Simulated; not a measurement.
An input meant for WO2⁻ (charge -1, doublet; atoms displaced at random, 0.03 Å in each coordinate; with a point charge).

```yaml
crystal:
  periodic: [false, false, false]
  atoms:
    - {symbol: W, position_ang: [0.350266, 0.088050, -0.320670]}
    - {symbol: O, position_ang: [-0.574916, 0.718307, -0.167162]}
    - {symbol: O, position_ang: [0.281012, -0.621896, 0.429581]}
basis:
  gaussian: {orbitals: def2-mTZVP, point_charges: [{charge: -1.00, position_ang: [3.511, 0.033, -0.605]}]}
total_charge: -1
magnetization: {spin_polarized: true, initial_magnetization: 1}
hamiltonian: {xc: {name: HSE06}, dispersion: d3bjatm}
output: {forces: true}
```

```sh
$ dft run in.yaml --threads 4 --pin off --events-out ev --progress --plain --max-ram 3916MiB
```

Shortened log:

```
Functional definition: HSE06
697 factors; their error is unknown
64 factors; integrals over basis functions are off by at most 7.3e-7 eV
mean field evaluation 1: about -5832.7529 eV, gradient 3.2e1 eV
mean field evaluation 2: about -5831.9831 eV, gradient 3.1e1 eV
mean field evaluation 4: about -5835.4821 eV, gradient 2.2e0 eV
mean field evaluation 8: about -5835.5022 eV, gradient 1.1e-1 eV
mean field evaluation 16: about -5835.5387 eV, gradient 9.6e-4 eV
mean field evaluation 32: about -5835.5387 eV, gradient 5.6e-6 eV
mean field -5835.53870781 eV, -214.4520920419 hartree, gradient 5.6e-6 eV, S^2 0.755725; 6 other end points of the search recorded, 0 dependent functions left out
reference -5835.53873198 eV, -214.4520929302 hartree; 16, 15 occupied and 68, 69 virtual orbitals, 697 factors
Total energy: -5835.56986208 eV, -214.4532369403 hartree
Atom 0 at     0.350266     0.088050    -0.320670 Å, force   156.390058    84.121188  -212.404682 eV/Å
Atom 1 at    -0.574916     0.718307    -0.167162 Å, force  -133.607806    85.476441    27.442654 eV/Å
Atom 2 at     0.281012    -0.621896     0.429581 Å, force   -22.817303  -169.388903   184.788569 eV/Å
Dipole moment:     0.581904    -0.120044     0.789173 e Å
```

In this input the geometry is squeezed to about two thirds of its size. Self-consistency was reached. The result belongs to that input, not to the species as meant.

In the def2 sets W takes a core potential; there is no spin–orbit coupling. HSE06 is defined as in plane-wave codes, on full-range PBE exchange. The highest occupied level of an anion often lies above zero with these methods, and sets without diffuse functions describe the outer electron poorly.

Cost: the calculation behind this (3 atoms in its input) needed 3 s of wall time on 4 threads of Arm Neoverse V1. The host was shared, so the time is rough. The program was a development build.
